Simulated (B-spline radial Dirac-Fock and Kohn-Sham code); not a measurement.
## Rf⁷⁵⁺: eigenvalues, ΔSCF and the reference

System: the Rf⁷⁵⁺ ion, [Ar] 3d10 4s1 (predicted ground configuration).

The density-functional columns are spherical, spin-unpolarised Dirac-Kohn-Sham results without Breit or QED terms: −ε is minus the orbital energy of the initial state and ΔSCF the difference of two total energies. The reference in the last column comes from Dirac-Fock energy differences between relaxed states, corrected for Breit and QED terms. All numbers are from a radial B-spline solver, in eV; a selection of levels is shown. For the 1s level of heavy atoms much of the gap between ΔSCF and the reference is the Breit and QED part, -1140.7 eV here; for other levels the error of the functional can be larger.

```
level    LDA −ε  LDA ΔSCF  Dirac-Fock
   1s  162443.9  163454.5    162291.9
   2s   36109.2   36346.4     36323.3
2p1/2   35243.9   35547.4     35352.9
2p3/2   28015.9   28242.0     28207.4
3p1/2   12683.7   12787.6     12792.9
3p3/2   10885.5   10974.2     11000.3
3d3/2   10294.3   10397.7     10381.7
3d5/2    9952.0   10050.9     10045.2
   4s    6549.0    6596.0      6571.5
```

For the outermost level NIST gives 6570 ± 100 eV (theoretical); the differences from it are LDA −ε -20.98, LDA ΔSCF +26.01, Dirac-Fock +1.52 eV.

Values without a named source are computed, but for edge energies of neutral atoms, which are taken from tables.
